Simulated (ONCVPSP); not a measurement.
Pseudopotential generation for U (Z = 92): ONCV, LDA (Perdew-Zunger), scalar-relativistic.

| Item | Value |
| --- | --- |
| Element | uranium (U) |
| Generator | ONCVPSP 4.0.1 |
| Type | optimised norm-conserving Vanderbilt (ONCV) |
| Functional | LDA (Perdew-Zunger) |
| Relativity | scalar-relativistic |
| Frozen core | [Xe] 4f14 5d10 |
| Valence charge | 14 |
| Reference configuration | 5f3 6s2 6p6 6d1.5 7s1.5 |
| Partial waves | 6s+7s: rc 2.60 bohr, ncon 3, nbas 7, qcut 5.7 1/bohr, 2 projectors; 6p: rc 2.70 bohr, ncon 4, nbas 7, qcut 5.8 1/bohr, 1 projector; 6d: rc 4.00 bohr, ncon 4, nbas 8, qcut 3.2 1/bohr, 1 projector; 5f: rc 1.40 bohr, ncon 3, nbas 8, qcut 8.5 1/bohr, 2 projectors, debl 2.3 Ha |
| Local potential | polynomial inside 1.00 bohr (lpopt 5, dvloc0 4 Ha) |
| Core correction | polynomial model core, fcfact 0.7 |

(1) Estimate the cutoffs (Ha) at which the residual kinetic energy of the hardest occupied pseudo-wave falls to 1 and 0.1 mHa per electron.

(2) What does a ghost test show?

(3) Which valence shell sets the plane-wave cutoff?

(4) Tests: 5f3 6s2 6p6 6d1 7s2; 5f3 6s2 6p6 6d1 7s1; 5f3 6s2 6p6 6d1 7s0; 5f4 6s2 6p6 6d0 7s2. Which has the largest error in its energy relative to the reference configuration, and how large is it?

Answers

(1) 46 Ha and 153 Ha.

(2) Ghosts flagged at negative energy: s at -288.6 eV, p at -142.9 eV, d at -31.5 eV; no localised positive-energy state flagged. A true bound ghost makes a file unfit for plane-wave use.

(3) 5f: 46 Ha for 1 mHa per electron, against 10 Ha for 6s.

(4) 5f4 6s2 6p6 6d0 7s2, with -110 meV (all-electron minus pseudo) on -1.08 eV.

The ONCVPSP run behind this took 7.4 s of wall time on one thread (processor not recorded).
